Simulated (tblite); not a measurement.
Compound: C₆H₃ClO₂ (charge -1 and doublet state).
SMILES: `C#C[C@@H]1C=C(Cl)O[C]1[O-]`

Calculated harmonic vibrations of the isolated species, GFN2-xTB (tblite), most abundant isotopes, no scaling. Against measured fundamentals such values can be off by several per cent, at times by over 20. Open shells enter through the occupations alone, without spin polarisation, and single modes of such species can be off by tens of per cent.

Harmonic wavenumbers (cm⁻¹): 51.2, 65.5, 113.6, 157.0, 202.7, 234.1, 348.8, 401.0, 466.3, 492.6, 527.8, 581.6, 602.1, 642.6, 673.6, 756.6, 851.7, 928.6, 993.7, 1042.2, 1114.9, 1138.7, 1185.1, 1207.6, 1388.9, 1714.8, 2243.7, 2766.5, 3156.6, 3370.2.

A = 2183, B = 1012, C = 799.0 MHz; mass 141.982 u (most abundant isotopes); point group C1, symmetry number 1; spin multiplicity 2.

Task: Zero-point energy?

Result: Half the sum of the wavenumbers: 14710 cm⁻¹ = 42.06 kcal/mol.

Task: What is S at 298.15 K and 1 bar for an ideal gas of classical rigid rotors and harmonic oscillators?

Result: Translation 40.79, rotation 29.59, vibration 25.53, spin (R ln 2) 1.38: S = 97.3 cal/(mol K).

Task: And Cp and H(298.15 K) − H(0)?

Result: Cp = 33.66 cal/(mol K), of which vibrations give 25.71 (their classical limit is 30 R = 59.6); H(298.15 K) − H(0) = 6.35 kcal/mol without the zero-point energy, 3.98 from vibrations.

Task: How do the functions run with temperature in this model?

Result: 
```tsv
T (K)	S (cal/(mol K))	Cp (cal/(mol K))	H − H(0) (kcal/mol)	G − H(0) (kcal/mol)	ln q(vib)
100	70.8	17.4	1.25	-5.83	1.58
200	85.4	26.0	3.42	-13.67	3.89
300	97.5	33.8	6.42	-22.83	6.17
500	117.6	44.7	14.37	-44.42	10.53
800	140.7	53.4	29.25	-83.33	16.36
1000	153.0	56.8	40.28	-112.74	19.78
```

q(vib) and H(0) count from the zero-point level.

Task: Which modes carry the vibrational entropy at 298.15 K?

Result: 51.2 cm⁻¹: 4.77; 65.5 cm⁻¹: 4.28; 113.6 cm⁻¹: 3.21; 157.0 cm⁻¹: 2.59; 202.7 cm⁻¹: 2.11; 234.1 cm⁻¹: 1.85 cal/(mol K); the other 24 give 6.73 together.

Task: What must be added to the electronic energy to get the Gibbs energy at 298.15 K and 1 bar?

Result: ZPE + [H(298.15 K) − H(0)] − T·S = 42.06 + 6.35 − 29.01 = 19.40 kcal/mol.

Task: Blend soft modes into free rotors: weight 1/[1 + (100 cm⁻¹/ν̃)⁴] for the oscillator and the rest for a rotor with moment μB/(μ + B), μ = h/(8π²ν), B = 10⁻⁴⁴ kg m². What vibrational entropy results?

Result: 23.32 cal/(mol K) in place of 25.53, which changes −T·S at 298.15 K by +0.66 kcal/mol.

Hindered rotation and anharmonicity are outside this model. The structure is chiral; the term R ln 2 for an equal mix with its mirror image is left out.

Cost: the GFN2-xTB harmonic vibrations run behind this (12 atoms in its input) took 0.42 s of wall time on one thread of Arm Neoverse V1. The host was shared with other jobs.
